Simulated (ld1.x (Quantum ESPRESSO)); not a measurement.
Cutoff test, magnesium, PAW

- Element: magnesium
- Generator: ld1.x (Quantum ESPRESSO) 7.5
- Type: PAW
- Functional: PBE
- Relativity: non-relativistic
- Frozen core: [He]
- Valence charge: 10
- Reference configuration: 2s2 2p6 3s1.5 3p0.5
- Partial waves: 2s (bound): rcut 0.95, rcutus 1.05 bohr; 3s (bound): rcut 0.95, rcutus 1.05 bohr; 2p (bound): rcut 1.45, rcutus 1.55 bohr; 3p (bound): rcut 1.45, rcutus 1.55 bohr
- Local potential: all-electron potential smoothed inside 1.25 bohr (lloc = -1)
- Core correction: Bessel-smoothed model core, default radius (core density twice the valence density)
- Augmentation charge: BESSEL, radius 0.85 bohr

The pseudo-atom Hamiltonian at the reference potential is diagonalised in spherical Bessel functions j_l(qr) that vanish at 20 bohr, with q² up to the cutoff. All-electron valence levels (Ry): 2s -5.9253, 3s -0.3830, 2p -3.5071, 3p -0.1273.

Task: How do the lowest levels (Ry) of each channel move with the cutoff, and are there ghosts?

Result:

| cutoff (Ry) | s #1 | s #2 | p #1 | p #2 | d #1 | f #1 | Σ f·Δε (mRy) |
| --- | --- | --- | --- | --- | --- | --- | --- |
| 8 | -4.7182 | -0.2847 | -2.9889 | -0.0726 | 0.0350 | 0.0928 | 5697.8 |
| 15 | -5.5137 | -0.3366 | -3.4342 | -0.0879 | 0.0350 | 0.0928 | 1349.6 |
| 21 | -5.7822 | -0.3589 | -3.4878 | -0.0920 | 0.0350 | 0.0928 | 455.9 |
| 35 | -5.9075 | -0.3741 | -3.5066 | -0.1036 | 0.0350 | 0.0928 | 63.4 |
| 45 | -5.9223 | -0.3786 | -3.5067 | -0.1189 | 0.0350 | 0.0928 | 18.6 |
| 60 | -5.9249 | -0.3820 | -3.5070 | -0.1266 | 0.0350 | 0.0928 | 3.0 |
| 80 | -5.9250 | -0.3829 | -3.5070 | -0.1270 | 0.0350 | 0.0928 | 1.1 |
| 110 | -5.9253 | -0.3829 | -3.5071 | -0.1272 | 0.0350 | 0.0928 | 0.1 |
| 400 | -5.9253 | -0.3830 | -3.5071 | -0.1273 | 0.0350 | 0.0928 | 0.0 |

Result: no extra level below or beside the all-electron valence levels (s, p, d, f tested); 10 mRy is reached at 50 Ry and 1 mRy at 90 Ry.

Test run stopped at test 5 of 7 (negative rho), 3 before it not solved.

The run behind this took 1.5 s of wall time on one thread (processor not recorded).
